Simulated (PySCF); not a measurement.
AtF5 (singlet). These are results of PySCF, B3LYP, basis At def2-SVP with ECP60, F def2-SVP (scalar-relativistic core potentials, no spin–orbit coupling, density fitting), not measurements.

Harmonic bands of its minimum:

```tsv
ω (cm⁻¹)	IR (km/mol, summed over degenerate members)	degeneracy
120	0.0	1
149	11.0	2
181	34.8	1
219	0.0	1
246	17.7	2
580	0.0	1
595	0.9	1
609	331	2
630	29.2	1
```

Question: The central atom is At. Infer the point group and assign the bands.

Answer: C4v. The modes span 2b1 + 3e + 3a1 + b2: 120 b1, 149 e, 181 a1, 219 b2, 246 e, 580 b1, 595 a1, 609 e, 630 a1. The computed geometry has At–F 1.982 Å, At–F 2.035 Å (×4); F–At–F 85.7° (×4), F–At–F 89.7° (×4), F–At–F 171.3° (×2).

No spin–orbit coupling is included, which matters more the heavier the element.

Cost: the PySCF run behind this (6 atoms in its input) needed 75 s (wall time) on 2 threads of Arm Neoverse N1. The host was shared with other jobs, which can slow a run.
